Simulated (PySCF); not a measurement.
Input for PySCF: U-HF/6-31G* on AlH6N (SMILES N.[AlH3]), a point of a bond scan (R = 1.916 Å).

```python
from pyscf import gto, scf, dft, mp
from pyscf.data.elements import chemcore

mol = gto.M(
    atom='''
    Al   -0.64629367   -0.10850671    0.47668646
    H     0.20975349   -0.95673651    1.96607305
    H    -1.09282390    1.41419768    0.65274904
    H    -1.52516027   -1.02710612   -0.48912127
    N     1.00801484    0.16923634   -0.74348094
    H     0.74688664    0.62277528   -1.61427258
    H     1.44479821   -0.71874870   -0.97340799
    H     1.70493426    0.75017962   -0.28634659
    ''',
    basis='6-31g*',
    cart=True,
    charge=0, spin=0, verbose=3, max_memory=1800)
mf = scf.UHF(mol)
mf.conv_tol = 1e-8
mf.max_cycle = 100
mf.init_guess_breaksym = True
mf.kernel()
if not mf.converged:
    mf = mf.newton().run(mf.mo_coeff, mf.mo_occ)
for _ in range(4):
    mo, _, stable, _ = mf.stability(return_status=True)
    if stable:
        break
    mf.kernel(mf.make_rdm1(mo, mf.mo_occ))
```

Program output:

```
converged SCF energy = -299.830993922895  <S^2> = 3.8752113e-09  2S+1 = 1
<class 'pyscf.scf.uhf.UHF'> wavefunction is stable in the internal stability analysis
```

The run converged.

Cost: about 1.0 core-seconds (a rough figure).
